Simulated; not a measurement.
All-electron atom: Ts0.5+ in [Rn] 5f14 6d10 7s2 7p(up 3, down 1.5) (fractional occupations, a model configuration).

Method: scalar-relativistic Kohn-Sham, r2SCAN, spin-polarised, spherical densities, finite nucleus; meta-GGA in the generalised Kohn-Sham scheme; Fermi nuclear charge, rms radius 6.13 fm (estimated from 0.836 A^(1/3) + 0.57 fm); computed with a radial shooting solver on a logarithmic mesh with Libxc functionals.

Energy parts (hartree):
total: -52895.5810
kinetic: 73115.4456
electron-nucleus: -143717.6295
Hartree: 18448.6604
exchange-correlation: -742.0576

Orbitals (lengths in bohr, moments of r in powers of bohr; <r^-3> diverges for s and p1/2; r(max) is where P^2 peaks):
orbital,occ.,eigenvalue (hartree),r(max),<1/r>,<r>,<r^-3>
1s up,1,-7992.707,0.004615,211.8,0.008965,-
1s down,1,-7992.706,0.004615,211.8,0.008965,-
2s up,1,-1667.417,0.03126,49.94,0.03773,-
2s down,1,-1667.417,0.03126,49.94,0.03773,-
2p up,3,-1208.634,0.02995,33.38,0.03920,144600
2p down,3,-1208.633,0.02995,33.38,0.03920,144600
3s up,1,-453.1254,0.09146,17.52,0.09918,-
3s down,1,-453.1250,0.09146,17.52,0.09918,-
3p up,3,-331.3152,0.1017,13.10,0.1105,38900
3p down,3,-331.3149,0.1017,13.10,0.1105,38890
3d up,5,-264.1676,0.08485,11.66,0.1026,3162
3d down,5,-264.1673,0.08485,11.66,0.1026,3162
4s up,1,-133.3061,0.2033,7.605,0.2115,-
4s down,1,-133.3055,0.2033,7.605,0.2115,-
4p up,3,-93.93251,0.2316,5.996,0.2413,11540
4p down,3,-93.93192,0.2316,5.996,0.2413,11540
4d up,5,-68.34514,0.2349,5.328,0.2498,891.0
4d down,5,-68.34449,0.2349,5.328,0.2498,891.0
4f up,7,-45.53720,0.1975,4.944,0.2361,208.4
4f down,7,-45.53656,0.1975,4.944,0.2361,208.4
5s up,1,-36.65835,0.4040,3.601,0.4155,-
5s down,1,-36.65653,0.4040,3.601,0.4155,-
5p up,3,-23.49559,0.4686,2.884,0.4857,3374
5p down,3,-23.49423,0.4686,2.884,0.4857,3374
5d up,5,-13.98323,0.5134,2.476,0.5440,235.6
5d down,5,-13.98172,0.5134,2.476,0.5439,235.6
6s up,1,-7.81692,0.7851,1.692,0.8242,-
6s down,1,-7.81288,0.7851,1.691,0.8244,-
5f up,7,-5.37424,0.5549,2.067,0.6251,43.09
5f down,7,-5.37214,0.5548,2.067,0.6251,43.10
6p up,3,-4.01645,0.9548,1.294,1.027,762.9
6p down,3,-4.01487,0.9551,1.293,1.027,761.9
6d up,5,-1.32713,1.179,0.9605,1.352,37.17
6d down,5,-1.32145,1.178,0.9650,1.344,37.50
7s up,1,-1.08775,1.683,0.6916,1.882,-
7s down,1,-1.05758,1.670,0.7026,1.858,-
7p up,3,-0.38355,2.345,0.4596,2.734,87.02
7p down,1.5,-0.33599,2.342,0.4558,2.772,86.34

The highest occupied level is 7p down at -9.143 eV. The spin density at the nucleus is -198.3 e/bohr^3 (1s -6.0, 2s 3.9, 3s 3.3, 4s 1.8, 5s 2.5, 6s 4.8, 7s -208.6). The electron density at the nucleus is 6.515e+07 e/bohr^3 (large components only). Spin moment in Bohr magnetons: 1.5.

The run behind this took 0.43 s of wall time on one thread (processor not recorded).
